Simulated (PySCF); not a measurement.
Heteroatom series: benzo-fused heterole. Isolated molecules, 0 K electronic values unless said otherwise. Strings in code marks are SMILES.

These are PBE0-D3(BJ)/def2-TZVP // PBE0-D3(BJ)/def2-SVP run with PySCF values and carry that method's errors. All candidates: neutral, multiplicity 1. Delta-SCF ions had no search for a lower state. Excitations are Tamm–Dancoff values on a coarser integration grid. The basis has no diffuse functions, so Rydberg states are missing or too high.

- adiabatic ionisation energy (no zero-point term) = 7.79 eV
- S1 excitation (TDA) = 3.60 eV
- vertical ionisation energy (Delta-SCF) = 7.94 eV

Q: Name which member has these values.
A) `B1C=Cc2ccccc21`
B) `F[Si]1(F)C=Cc2ccccc21`
C) `C1=Cc2ccccc2[SiH2]1`
D) `C=C1C=Cc2ccccc21`

A: D, `C=C1C=Cc2ccccc21`. The others give `F[Si]1(F)C=Cc2ccccc21`: 8.46 eV, 4.24 eV, 8.68 eV; `C1=Cc2ccccc2[SiH2]1`: 8.09 eV, 4.46 eV, 8.25 eV; `B1C=Cc2ccccc21`: 8.08 eV, 2.74 eV, 8.22 eV
